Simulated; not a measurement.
Abridged output of a molecular run:

```
Functional definition: HF
3030 factors; integrals over basis functions are off by at most 1.2e-3 eV
mean field evaluation 1: about -76592.1309 eV, gradient 6.2e1 eV
mean field evaluation 2: about -76592.5423 eV, gradient 6.2e1 eV
mean field evaluation 4: about -76601.1349 eV, gradient 6.5e0 eV
mean field evaluation 8: about -76601.2979 eV, gradient 4.3e-1 eV
mean field evaluation 16: about -76601.2988 eV, gradient 1.5e-6 eV
mean field -76601.29883090 eV, -2815.0458098104 hartree, gradient 1.5e-6 eV, S^2 0.000000; 0 other end points of the search recorded, 0 dependent functions left out
16 core orbitals not correlated: weight in the atoms' cores, before any rotation towards them, 1.000 or more for the frozen orbitals, at most 0.000 for the correlated occupied ones
reference -76601.29883090 eV, -2815.0458098104 hartree; 37, 37 occupied and 450, 450 virtual orbitals, 3030 factors
second order -54.13819638 eV of doubles, -0.00000000 eV of singles
cycle   1  -53.90070397 eV  change    2.4e-1 eV  update   1.9e-1
cycle   2  -55.16603275 eV  change    -1.3e0 eV  update   6.8e-2
cycle   3  -55.56236502 eV  change   -4.0e-1 eV  update   3.6e-2
cycle   4  -55.54431509 eV  change    1.8e-2 eV  update   1.1e-2
cycle   5  -55.53294318 eV  change    1.1e-2 eV  update   5.1e-3
cycle   6  -55.53609766 eV  change   -3.2e-3 eV  update   1.9e-3
cycle   7  -55.53571606 eV  change    3.8e-4 eV  update   7.5e-4
cycle   8  -55.53534193 eV  change    3.7e-4 eV  update   2.6e-4
cycle   9  -55.53551174 eV  change   -1.7e-4 eV  update   1.0e-4
cycle  10  -55.53559267 eV  change   -8.1e-5 eV  update   4.0e-5
perturbative correction -2.27268233 eV, -0.0835195352 hartree
Total energy: -76659.10710590 eV, -2817.1702247328 hartree
```

Its atoms:

Cartesian coordinates in Å:
```
C -2.367 1.742 -0.615
N -1.217 0.869 -0.725
C -0.750 0.732 -2.080
Hf -0.520 0.105 1.003
F -0.525 1.417 2.407
Se -2.169 -1.885 1.408
N 1.339 -0.620 0.710
C 1.555 -1.706 -0.218
C 2.551 -0.186 1.361
H -2.144 2.755 -0.975
H -2.696 1.833 0.428
H -3.220 1.357 -1.189
H -0.460 1.703 -2.506
H 0.122 0.076 -2.127
H -1.528 0.308 -2.730
H -1.464 -2.272 2.641
H 2.224 -1.411 -1.039
H 0.610 -2.042 -0.657
H 2.001 -2.577 0.282
H 3.291 0.177 0.634
H 3.019 -1.004 1.926
H 2.347 0.629 2.061
```

Which basis set was used?
A. def2-SVP
B. def2-TZVPP
C. cc-pV(D+d)Z
D. def2-QZVPP

B. It gives 503 functions.

Write the keys of the input that set method, charge and spin (a neutral closed shell needs none for the last two).


```yaml
correlation: {method: ccsd_t}
```

Wall times of runs on this molecule (22 atoms): CCSD(T)/def2-SVP single point, 15 s; CCSD(T)/def2-TZVPP single point, 63 s. They ran on one NVIDIA H100 GPU, with 4 threads (processor not recorded). Some GPUs were shared, so the times are rough. The program was a development build.
